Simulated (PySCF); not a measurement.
Species: C3H16OSi4.
SMILES with atom numbers: `[CH3:1][CH:2]([CH3:3])[O:4][SiH2:5][SiH:6]([SiH3:7])[SiH3:8]` (hydrogens: H9, H10, H11 on C1; H12 on C2; H13, H14, H15 on C3; H16, H17 on Si5; H18 on Si6; H19, H20, H21 on Si7; H22, H23, H24 on Si8)

Structure used (PBE0-D3(BJ)/def2-SVP), in Å, numbered top down from 1:
```xyz
24
C3H16OSi4 angstrom
C      2.630    1.126   -0.934
C      2.135    0.062    0.030
C      2.485   -1.343   -0.416
O      0.723    0.131    0.153
Si    -0.139    1.169    1.138
Si    -2.271    0.212    1.047
Si    -1.820   -2.058    0.667
Si    -3.437    1.088   -0.787
H      2.177    0.975   -1.926
H      2.363    2.135   -0.585
H      3.725    1.082   -1.039
H      2.592    0.242    1.025
H      3.574   -1.467   -0.510
H      2.107   -2.080    0.307
H      2.022   -1.553   -1.393
H      0.444    1.168    2.521
H     -0.097    2.582    0.638
H     -3.040    0.421    2.316
H     -1.309   -2.227   -0.726
H     -0.797   -2.561    1.634
H     -3.062   -2.879    0.823
H     -4.737    0.377   -0.995
H     -3.712    2.546   -0.596
H     -2.593    0.913   -2.009
```

The closed-shell ground state was solved at several levels (PySCF, density fitting, gas phase, non-relativistic).

| level | basis functions | HOMO (eV) | LUMO (eV) | gap (eV) | dipole (D) |
| --- | --- | --- | --- | --- | --- |
| HF/pcSseg-1 | 244 | -10.27 | 2.86 | 13.13 | 1.58 |
| CAM-B3LYP/def2-SVPD | 307 | -8.92 | 0.60 | 9.52 | 1.39 |

(1) Estimate the row for PBE0/pcSseg-1, a basis of 244 functions; the other rows only guide the guess.

(2) Over all these levels, which gives the widest orbital gap and which the narrowest?

(3) How far do the dipole and the HOMO energy spread over the levels?

Results:

(1) HOMO -7.77 eV, LUMO -0.40 eV, gap 7.37 eV, dipole 1.44 D.

(2) HF/pcSseg-1 (Hartree–Fock, all exact exchange) has the widest, 13.13 eV, and PBE0/pcSseg-1 (global hybrid, 25 % exact exchange) the narrowest, 7.37 eV. The two share the basis. From the narrowest to the widest the HOMO moves by -2.50 eV and the LUMO by +3.26 eV. The HOMO need not be the same orbital at Hartree–Fock and at DFT levels.

(3) The dipole runs from 1.39 to 1.58 D (mean 1.47 D) and the HOMO from -10.27 to -7.77 eV.

One conformer stands for the species.

Wall time of the runs with 24 atoms in the input: HF/pcSseg-1 NMR shielding, 41 s; PBE0/pcSseg-1 NMR shielding, 1.7 min; TDDFT CAM-B3LYP/def2-SVPD, 14 min. They ran on one thread (processor not recorded). Each time covers all that its run computed.
